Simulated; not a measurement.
As17+, configuration [Ne] 3s2 3p4.

Method: scalar-relativistic Kohn-Sham, AM05, spin-unpolarised, spherical densities, point nucleus; computed with a radial shooting solver on a logarithmic mesh with Libxc functionals.

Energy parts (hartree):
part                       energy
total                 -2103.68853
kinetic                2147.35221
electron-nucleus      -4675.22723
Hartree                 484.66591
exchange-correlation    -60.47942

Orbitals (lengths in bohr, moments of r in powers of bohr):
orbital  occ.  eigenvalue (hartree)     <r^2>       <r^4>  <1/r>
1s          2             -453.4788  0.002793  0.00002008  33.43
2s          2             -77.73916   0.04768    0.003891  7.419
2p          6             -71.17581   0.03767    0.002809  7.263
3s          2             -26.19271    0.3072      0.1393  2.796
3p          4             -24.10640    0.3014      0.1391  2.704
3d          0             -21.04788    0.2541      0.1097  2.548
4s          0             -12.70216     1.182       1.925  1.405
4p          0             -11.89523     1.222       2.088  1.361
4f          0              -9.90501    0.9902       1.483  1.211

The highest occupied level is 3p at -655.97 eV. The density falls to 0.001 e/bohr^3 at r = 1.36 bohr.

Run on one thread of a shared host, so times are rough (Arm Neoverse N1): 0.11 s of CPU time, 0.11 s wall, 13 iterations on 2476 mesh points.
